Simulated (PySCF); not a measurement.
From one molecule to another.

First species: C3H12OSi2.
InChI=1S/C3H12OSi2/c1-3-6(5)4-2/h6H,3H2,1-2,5H3/t6-/m0/s1

Second species: C3H12OSi2.
SMILES: `CCO[Si@H](C)[SiH3]`

Levels: wB97X-D/def2-SVPD for dipole moment, HOMO energy, LUMO energy, HOMO–LUMO gap, static isotropic polarisability and electronic spatial extent ⟨r²⟩ about the centre of nuclear charge; TDDFT wB97X-D/def2-SVPD for lowest singlet excitation; TDA wB97X-D/def2-SVPD for lowest triplet excitation (Tamm–Dancoff); ΔSCF wB97X-D/def2-SVPD for vertical ionisation energy; PBE0-D3(BJ)/def2-SVP for rotational constant A and rotational constant C. Geometries: PBE0-D3(BJ)/def2-SVP. All species are isolated and taken at one optimised geometry, non-relativistic unless stated; the electronic structure was computed with PySCF and density fitting.

Dipoles, sizes and rotational constants follow the conformer. The torsions of the flexible species, by atom-mapped SMILES:
- `[CH3:1][CH2:2][Si@H:3]([SiH3:4])[O:5][CH3:6]`: C1–C2–Si3–Si4 176°, C2–Si3–O5–C6 -84°
- `[CH3:1][CH2:2][O:3][Si@H:4]([CH3:5])[SiH3:6]`: C1–C2–O3–Si4 -170°, C2–O3–Si4–C5 -66°

Values for the first species:

* Dipole moment: 1.55 D
* HOMO energy: -9.28 eV
* LUMO energy: 1.84 eV
* HOMO–LUMO gap: 11.12 eV
* Lowest singlet excitation: 6.59 eV
* Lowest triplet excitation (Tamm–Dancoff): 5.99 eV
* Static isotropic polarisability: 99.3 au
* Vertical ionisation energy: 9.36 eV
* Electronic spatial extent ⟨r²⟩ about the centre of nuclear charge: 1248 bohr²
* Rotational constant A: 2.537 GHz
* Rotational constant C: 1.003 GHz

(1) Estimate the same properties for the second species, and the change in each.

## Answers

(1) 
```json
{"property": "dipole moment", "first": "1.55 D", "second": "1.60 D", "second less first": "+0.05 D"}
{"property": "HOMO energy", "first": "-9.28 eV", "second": "-9.61 eV", "second less first": "-0.33 eV"}
{"property": "LUMO energy", "first": "1.84 eV", "second": "1.94 eV", "second less first": "+0.10 eV"}
{"property": "HOMO–LUMO gap", "first": "11.12 eV", "second": "11.55 eV", "second less first": "+0.43 eV"}
{"property": "lowest singlet excitation", "first": "6.59 eV", "second": "6.96 eV", "second less first": "+0.37 eV"}
{"property": "lowest triplet excitation (Tamm–Dancoff)", "first": "5.99 eV", "second": "6.22 eV", "second less first": "+0.23 eV"}
{"property": "static isotropic polarisability", "first": "99.3 au", "second": "99.5 au", "second less first": "+0.2 au"}
{"property": "vertical ionisation energy", "first": "9.36 eV", "second": "9.71 eV", "second less first": "+0.35 eV"}
{"property": "electronic spatial extent ⟨r²⟩ about the centre of nuclear charge", "first": "1248 bohr²", "second": "1362 bohr²", "second less first": "+114 bohr²"}
{"property": "rotational constant A", "first": "2.537 GHz", "second": "3.317 GHz", "second less first": "+0.780 GHz"}
{"property": "rotational constant C", "first": "1.003 GHz", "second": "0.910 GHz", "second less first": "-0.093 GHz"}
```

On the first: In wavenumbers S1 is 53200 cm⁻¹ (1 eV = 8065.54 cm⁻¹). The polarisability is 14.71 Å³ as a volume (1 au = 0.148185 Å³), or 1.50 au for each of the 66 electrons.

On the second: The 10 singlets span 6.96 to 8.55 eV, and their oscillator strengths add up to 0.71. The dipole matches unit charges of opposite sign 0.33 Å apart (1 e·Å = 4.8032 D).

Wall time of the runs with 18 atoms in the input: PBE0-D3(BJ)/def2-SVP geometry optimisation (2 runs), 2.4 to 3.7 min each; TDDFT wB97X-D/def2-SVPD (2 runs), 3.8 to 4.6 min each. They ran on one thread (processor not recorded). This isn't a like-for-like benchmark.
